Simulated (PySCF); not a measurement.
**Polarisability and C₆ of Ra²⁺ (radium, charge +2)**

[Rn], closed-shell 1S. Computed with PySCF 2.14 in aug-cc-pVTZ-X2C (10s9p7d4f, 100 functions), with scalar relativity by spin-free X2C-1e. Coupled (time-dependent) response in atomic units; α is the mean over directions.

```tsv
method	mean α (bohr³)	C₆ (like pair)	S(−4)
UHF	13.25	113.2	20.60
```

S(−4) is the Cauchy moment in α(ω) = α(0) + S(−4) ω² + …

α(iu) at UHF:

```tsv
u (hartree)	α(iu) (bohr³)
0	13.25
0.0500	13.19
0.100	13.04
0.200	12.48
0.300	11.64
0.500	9.649
0.750	7.331
1.00	5.577
1.50	3.447
2.00	2.336
3.00	1.292
5.00	0.5698
```

For an ion, C₆ is the dispersion term alone; charge-induced terms of lower order in 1/R come first.

Spin-orbit coupling, which splits the p, d and f shells strongly at this Z, is absent.
